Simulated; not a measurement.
```yaml
crystal:
  periodic: [false, false, false]
  atoms:
    - {symbol: Si, position_ang: [-1.888121, -1.777690, 0.123940]}
    - {symbol: Si, position_ang: [2.243241, -1.647424, 0.624919]}
    - {symbol: Si, position_ang: [-1.718232, 0.071162, -1.332918]}
    - {symbol: Si, position_ang: [-1.035127, -1.214549, 2.243996]}
    - {symbol: Si, position_ang: [1.753055, 1.535271, -1.446085]}
    - {symbol: Si, position_ang: [0.719957, 1.852352, 0.646342]}
    - {symbol: Si, position_ang: [1.021423, -0.130656, 1.905968]}
    - {symbol: Si, position_ang: [-1.536796, 2.014695, -0.009674]}
    - {symbol: Si, position_ang: [0.315126, 0.010257, -2.545159]}
    - {symbol: H, position_ang: [-1.120970, -2.941795, -0.425152]}
    - {symbol: H, position_ang: [3.162544, 1.044900, -1.338829]}
    - {symbol: H, position_ang: [-1.745787, 3.252018, -0.828091]}
    - {symbol: H, position_ang: [1.697423, 0.196096, 3.207065]}
    - {symbol: H, position_ang: [3.676824, -1.320661, 0.357924]}
    - {symbol: H, position_ang: [0.071105, 0.469484, -3.950942]}
    - {symbol: H, position_ang: [-2.001064, -0.313222, 2.948365]}
    - {symbol: H, position_ang: [1.225759, 3.039535, 1.406686]}
    - {symbol: H, position_ang: [-2.895547, 0.098135, -2.259823]}
    - {symbol: H, position_ang: [-3.325090, -2.183370, 0.251077]}
    - {symbol: H, position_ang: [1.750161, 2.823499, -2.212052]}
    - {symbol: H, position_ang: [-2.495685, 2.025158, 1.139063]}
    - {symbol: H, position_ang: [0.881079, -1.374036, -2.595017]}
    - {symbol: H, position_ang: [-0.839185, -2.447126, 3.072304]}
    - {symbol: H, position_ang: [2.083916, -3.082042, 1.016103]}
basis:
  gaussian: {orbitals: aug-cc-pVDZ, final_grid: {core_spheres: 20, valence_spheres: 16, degree: 47}}
magnetization: {spin_polarized: true, initial_magnetization: 1}
hamiltonian: {xc: {name: PBE0}}
outputs: {forces: true}
output: {forces: true}
```

```sh
$ dft run in.yaml --threads 6 --pin off --events-out ev --progress --plain --max-ram 7833MiB
```

It prints (some lines left out):

```
Error: YAML parse error: error: line 32 column 1: unknown field `outputs`, expected one of crystal, accuracy, basis, kpoints, hamiltonian, magnetization, projection, total_charge, correlation, batch, efield, external_charges, scf, relax, neb, saddle, md, ramp, phonons, dielectric, real_time, elastic, magnetic_configurations, gw, evaluate, workflow, output, checkpoint, execution
30 | magnetization: {spin_polarized: true, initial_magnetization: 1}
31 | hamiltonian: {xc: {name: PBE0}}
32 | outputs: {forces: true}
33 | output: {forces: true}
```

Task: What is wrong with this run?

Result: The input holds a key that doesn't belong there. The input was rejected before any iteration.

Run time: the calculation behind this (24 atoms in its input) lasted 0.05 s of wall time on 6 threads of Intel Xeon at 2.5 GHz. The host was shared, and the program was a development build.
